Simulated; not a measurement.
Compare A (`CNC=[Se]`) with its isomer B (`CC(N)=[Se]`).

Gas-phase electronic energies from the program, PBE0-D4/def2-TZVP geometries. CCSD(T)/CBS is the MP2 limit (def2-TZVPP, def2-QZVPP) plus CCSD(T) − MP2 in def2-TZVPP, frozen cores. DFT in def2-TZVPP. B3LYP here is the variant with VWN-RPA as its local correlation; programs differ in this. For Se outer-core shells are correlated without core-valence functions, which leaves a few kJ/mol of doubt a bond. Scalar relativity is left out up to krypton. One conformer a species, not always the lowest.

(1) Which is lower in electronic energy at CCSD(T)/CBS, and by how much? (An estimate is asked.)

(2) Give E(B) − E(A) in kJ/mol with HF/def2-TZVPP, B2PLYP, CCSD(T)/def2-TZVPP, CCSD/def2-TZVPP, PBE-D4, r2SCAN-D4, B3LYP-D4. (Estimate.)

Largest T1 diagnostic: 0.016.

Results:

(1) The program gave: B, by 33.8 kJ/mol.

(2) The program gave: HF/def2-TZVPP -37.3, B2PLYP -32.5, CCSD(T)/def2-TZVPP -32.6, CCSD/def2-TZVPP -33.6, PBE-D4 -32.3, r2SCAN-D4 -35.8, B3LYP-D4 -32.1. None reverses the order clearly.

In def2-TZVPP, CCSD(T) changes the Hartree–Fock value by +4.7 kJ/mol (the triples alone add +1.0 kJ/mol) and MP2 changes it by +4.1 kJ/mol.

Wall-clock times of runs on species here (9 atoms): PBE-D4/def2-TZVPP single point (2 runs), 1.9 to 2.4 s each; PBE0-D4/def2-TZVP vibrational analysis, 1.8 min. They ran on 4 threads of Arm Neoverse V1 or Intel Xeon Platinum 8259CL. The hosts were shared, and the program was a development build.
